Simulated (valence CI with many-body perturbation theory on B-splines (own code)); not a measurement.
# E1 line list for Lr⁹⁸⁺

Method: valence CI with perturbative core correlation (CI+MBPT): three valence electrons over a frozen Dirac-Fock core [He], radial functions for each j: 11 s, 11 p, 9 d, 7 f, 5 g, 2 h, 1 i, with the one-electron correlation potential Σ1 (screened to all orders), the two-electron term Σ2, the three-electron term Σ3, Breit, model QED; selected single and double excitations, second order for the rest (own B-spline code, finite nucleus).

The last digits are not significant, and no measured levels were compared; by estimate large intervals hold to a few tenths of a per cent, small ones and those within an open d or f shell to about a per cent.

Lines 51 to 100 of 226 in falling wavelength, among levels below 273830 × 10³ cm⁻¹, chosen from the strongest by gf and those to the six lowest levels. Wavelengths and rates use the calculated energies. Electric multipoles are in the length gauge, E1 and E2 with the static RPA response of the core. Weak lines are less certain than strong ones. Lines between different terms over intervals too small for the method are left out, as are lines whose strength nearly cancels. The highest levels of a list are the least certain.

Levels are named by their leading jj configuration (3d3/2^4 stands for four electrons in 3d with j = 3/2), which in mixed levels can hold well under half, so a name can repeat and another be missing. Letters in brackets count levels of one name in rising energy.

```csv
λ vac (Å),Upper,Lower,A (s⁻¹),S (a.u.) with core polarisation,S without
2.088,(2s 2p1/2 4s) J=3/2,(2s 2p1/2 3p3/2) J=5/2,2.79e+14,5.01e-03,5.01e-03
2.087,(2s 2p1/2 4s) J=1/2 [b],(2s 2p1/2 3p3/2) J=3/2 [b],2.10e+14,1.88e-03,1.88e-03
2.087,(2s^2 4s) J=1/2,(2s^2 3p3/2) J=3/2,3.76e+14,3.37e-03,3.37e-03
1.960,(2s 2p1/2 4p3/2) J=5/2,(2s 2p1/2 3d5/2) J=7/2,4.65e+13,1.04e-03,1.04e-03
1.887,(2s^2 4f5/2) J=5/2,(2s^2 3d5/2) J=5/2,8.33e+13,1.66e-03,1.66e-03
1.860,(2s^2 4f7/2) J=7/2,(2s^2 3d5/2) J=5/2,1.29e+15,3.26e-02,3.26e-02
1.836,(2s^2 2p3/2) J=3/2,(2s 2p1/2^2) J=1/2,2.28e+12,2.79e-05,2.79e-05
1.795,(2s 2p1/2 4d3/2) J=3/2 [a],(2s 2p1/2 3p3/2) J=3/2 [a],1.16e+14,1.32e-03,1.32e-03
1.795,(2s 2p1/2 4d3/2) J=5/2,(2s 2p1/2 3p3/2) J=5/2,1.05e+14,1.80e-03,1.80e-03
1.792,(2s^2 4d3/2) J=3/2,(2s^2 3p3/2) J=3/2,1.20e+14,1.37e-03,1.37e-03
1.757,(2s^2 4f5/2) J=5/2,(2s^2 3d3/2) J=3/2,1.26e+15,2.03e-02,2.03e-02
1.740,(2s^2 4d5/2) J=5/2,(2s^2 3p3/2) J=3/2,6.57e+14,1.03e-02,1.03e-02
1.634,(2s 2p1/2 2p3/2) J=3/2 [a],(2s^2 2p1/2) J=1/2,4.05e+12,3.49e-05,3.49e-05
1.629,(2s 2p3/2^2) J=5/2,(2s^2 2p3/2) J=3/2,1.04e+14,1.33e-03,1.33e-03
1.620,(2p1/2 2p3/2^2) J=3/2,(2s 2p1/2 2p3/2) J=1/2,2.66e+14,2.24e-03,2.24e-03
1.619,(2p1/2 2p3/2^2) J=3/2,(2s 2p1/2 2p3/2) J=3/2 [b],3.24e+13,2.72e-04,2.72e-04
1.616,(2p1/2 2p3/2^2) J=5/2,(2s 2p1/2 2p3/2) J=3/2 [b],3.29e+14,4.11e-03,4.12e-03
1.610,(2p1/2 2p3/2 3s) J=3/2 [b],(2s 2p1/2 3s) J=1/2 [b],2.50e+14,2.06e-03,2.06e-03
1.609,(2p3/2^3) J=3/2,(2s 2p3/2^2) J=3/2,6.57e+14,5.40e-03,5.40e-03
1.609,(2p3/2^3) J=3/2,(2s 2p3/2^2) J=1/2,1.60e+14,1.31e-03,1.31e-03
1.606,(2p1/2 2p3/2 3p1/2) J=3/2 [a],(2s 2p1/2 3p1/2) J=3/2,1.51e+14,1.23e-03,1.23e-03
1.604,(2p1/2 2p3/2 3p1/2) J=5/2,(2s 2p1/2 3p1/2) J=3/2,3.27e+14,4.00e-03,4.00e-03
1.603,(2p1/2 2p3/2 3p1/2) J=3/2 [b],(2s 2p1/2 3p1/2) J=1/2 [b],3.27e+14,2.66e-03,2.66e-03
1.600,(2p1/2 2p3/2 3p1/2) J=1/2,(2s 2p1/2 3p1/2) J=1/2 [a],2.99e+14,1.21e-03,1.21e-03
1.599,(2p1/2 2p3/2 3s) J=5/2,(2s 2p1/2 3s) J=3/2,3.21e+14,3.89e-03,3.89e-03
1.599,(2p1/2 2p3/2 3p1/2) J=3/2 [a],(2s 2p1/2 3p1/2) J=1/2 [a],1.86e+14,1.50e-03,1.50e-03
1.599,(2s 2p3/2 3p1/2) J=1/2,(2s^2 3p1/2) J=1/2,4.53e+14,1.83e-03,1.83e-03
1.599,(2s 2p3/2 3p1/2) J=3/2 [b],(2s^2 3p1/2) J=1/2,4.36e+14,3.52e-03,3.52e-03
1.599,(2s 2p1/2 2p3/2) J=3/2 [b],(2s^2 2p1/2) J=1/2,4.35e+14,3.51e-03,3.51e-03
1.599,(2s 2p3/2 3s) J=1/2,(2s^2 3s) J=1/2,4.55e+14,1.83e-03,1.84e-03
1.598,(2s 2p1/2 2p3/2) J=1/2,(2s^2 2p1/2) J=1/2,4.52e+14,1.82e-03,1.82e-03
1.597,(2p1/2^2 2p3/2) J=3/2,(2s 2p1/2^2) J=1/2,3.26e+14,2.62e-03,2.63e-03
1.596,(2p1/2 2p3/2^2) J=1/2,(2s 2p1/2 2p3/2) J=1/2,2.23e+14,8.94e-04,8.95e-04
1.595,(2p1/2 2p3/2 3s) J=3/2 [a],(2s 2p1/2 3s) J=1/2 [a],2.66e+14,2.13e-03,2.13e-03
1.595,(2p1/2 2p3/2^2) J=1/2,(2s 2p1/2 2p3/2) J=3/2 [b],4.54e+14,1.82e-03,1.82e-03
1.595,(2s 2p3/2 3s) J=3/2 [b],(2s^2 3s) J=1/2,4.16e+14,3.33e-03,3.33e-03
1.593,(2p1/2 2p3/2^2) J=3/2,(2s 2p1/2 2p3/2) J=5/2,3.48e+13,2.77e-04,2.78e-04
1.592,(2s 2p3/2^2) J=1/2,(2s^2 2p3/2) J=3/2,3.43e+14,1.37e-03,1.37e-03
1.592,(2s 2p3/2^2) J=3/2,(2s^2 2p3/2) J=3/2,6.67e+14,5.31e-03,5.32e-03
1.589,(2p1/2 2p3/2^2) J=5/2,(2s 2p1/2 2p3/2) J=5/2,3.12e+14,3.71e-03,3.72e-03
1.584,(2p1/2 2p3/2^2) J=3/2,(2s 2p1/2 2p3/2) J=3/2 [a],3.28e+14,2.58e-03,2.58e-03
1.581,(2p1/2 2p3/2^2) J=5/2,(2s 2p1/2 2p3/2) J=3/2 [a],7.86e+12,9.21e-05,9.21e-05
1.572,(2p3/2^3) J=3/2,(2s 2p3/2^2) J=5/2,1.76e+14,1.35e-03,1.35e-03
1.561,(2p1/2 2p3/2^2) J=1/2,(2s 2p1/2 2p3/2) J=3/2 [a],4.85e+12,1.82e-05,1.82e-05
1.509,(2s 2p1/2 4p1/2) J=3/2,(2s 2p1/2 3s) J=1/2 [b],1.63e+14,1.10e-03,1.10e-03
1.503,(2p1/2^2 4p1/2) J=1/2,(2p1/2^2 3s) J=1/2,4.39e+14,1.47e-03,1.47e-03
1.498,(2s 2p1/2 4p1/2) J=1/2 [a],(2s 2p1/2 3s) J=1/2 [a],3.78e+14,1.25e-03,1.25e-03
1.497,(2s 2p1/2 4p1/2) J=3/2,(2s 2p1/2 3s) J=3/2,2.41e+14,1.60e-03,1.60e-03
1.495,(2s^2 4p1/2) J=1/2,(2s^2 3s) J=1/2,4.22e+14,1.39e-03,1.39e-03
1.493,(2s 2p1/2 4p1/2) J=1/2 [b],(2s 2p1/2 3s) J=3/2,3.65e+14,1.20e-03,1.20e-03
```

Time and hardware: the calculation behind this took 1.8 min on one thread of Arm Neoverse V1. The host was shared with other jobs.
